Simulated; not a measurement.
Eu I, configuration [Xe] 4f7 6s2.

All-electron calculation, scalar-relativistic Kohn-Sham, r2SCAN, spin-unpolarised, spherical densities, finite nucleus; meta-GGA in the generalised Kohn-Sham scheme; Fermi nuclear charge, rms radius 5.1115 fm. Program: a radial shooting solver on a logarithmic mesh with Libxc functionals.

Energy parts (eV):
| part | energy |
|---|---|
| total | -295091.65 |
| kinetic | 316117.52 |
| electron-nucleus | -719219.85 |
| Hartree | 114607.61 |
| exchange-correlation | -6596.93 |

Orbitals (lengths in bohr, moments of r in powers of bohr; <r^-3> diverges for s and p1/2; r(90%) holds 90 % of the orbital's charge):
| orbital | occ. | eigenvalue (eV) | r(90%) | <1/r> | <r^-3> | <r^4> |
|---|---|---|---|---|---|---|
| 1s | 2 | -48437.35 | 0.0404 | 70.21 | - | 1.227e-06 |
| 2s | 2 | -7975.518 | 0.147 | 16.29 | - | 0.0001962 |
| 2p | 6 | -7102.668 | 0.137 | 15.23 | 10780 | 0.0001462 |
| 3s | 2 | -1763.150 | 0.365 | 5.980 | - | 0.007606 |
| 3p | 6 | -1490.056 | 0.371 | 5.623 | 2255 | 0.007983 |
| 3d | 10 | -1124.991 | 0.352 | 5.327 | 303.9 | 0.006431 |
| 4s | 2 | -354.0052 | 0.813 | 2.501 | - | 0.1902 |
| 4p | 6 | -263.7104 | 0.871 | 2.302 | 493.9 | 0.2498 |
| 4d | 10 | -137.4289 | 0.983 | 2.022 | 55.63 | 0.4047 |
| 5s | 2 | -46.1092 | 2.00 | 0.9526 | - | 6.957 |
| 5p | 6 | -24.7155 | 2.39 | 0.8013 | 63.85 | 14.34 |
| 6s | 2 | -3.6965 | 6.39 | 0.2862 | - | 707.9 |
| 4f | 7 | -2.5240 | 1.72 | 1.408 | 6.799 | 7.544 |

The highest occupied level is 4f at -2.524 eV. The electron density at the nucleus is 6.054e+05 e/bohr^3 (large components only). Summed over all electrons, <r^2> = 83.74 bohr^2, which gives a Langevin (diamagnetic) susceptibility term of -66.3 x 10^-6 cm^3/mol.

Cost: the calculation behind this needed 0.11 s of wall time on one thread (processor not recorded).
